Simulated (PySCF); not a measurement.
C4H7NO. Atoms are numbered in the order given.

```xyz
13

C      2.9919    -0.4239    -0.1942
C      1.8290    -0.1266     0.3911
N      0.6417    -0.0082    -0.3561
C     -0.4237     0.2948     0.2666
C     -1.7419     0.4640    -0.4414
O     -2.8012    -0.1403     0.2662
H      3.9112    -0.5151     0.3897
H      3.0370    -0.5790    -1.2760
H      1.7665     0.0353     1.4804
H     -0.4510     0.4497     1.3661
H     -1.6359     0.0926    -1.4773
H     -1.9781     1.5407    -0.4966
H     -2.6637    -1.0943     0.2447
```

Geometry: ωB97X-D3(BJ)/def2-SVP. The structure was generated by enumeration; whether it is a known compound was not checked. Other conformers were not sampled.

All values below come from PBE/def2-TZVP (PySCF).

Atomic charges (e):

```csv
atom,Mulliken,meta-Löwdin,IAO
C1,-0.22,-0.26,-0.31
C2,-0.03,-0.02,-0.04
N3,-0.11,-0.22,-0.25
C4,-0.15,0.02,0.01
C5,0.05,-0.02,-0.08
O6,-0.41,-0.51,-0.54
H7,0.12,0.13,0.16
H8,0.12,0.13,0.16
H9,0.06,0.09,0.12
H10,0.06,0.08,0.10
H11,0.10,0.11,0.14
H12,0.10,0.14,0.17
H13,0.29,0.34,0.36
```

### Question
Give the Mayer and Wiberg (Löwdin basis) orders of the bonds. (The exact figures need the calculation; the answer reports its results.)

### Answer

| bond | Mayer | Wiberg |
|---|---|---|
| C1–C2 | 1.87 | 2.14 |
| C2–N3 | 1.14 | 1.44 |
| N3–C4 | 1.92 | 2.18 |
| C4–C5 | 1.01 | 1.26 |
| C5–O6 | 1.02 | 1.61 |
| C1–H7 | 0.95 | 0.89 |
| C1–H8 | 0.94 | 0.89 |
| C2–H9 | 0.93 | 0.83 |
| C4–H10 | 0.94 | 0.84 |
| C5–H11 | 0.94 | 0.86 |
| C5–H12 | 0.92 | 0.85 |
| O6–H13 | 0.90 | 1.02 |
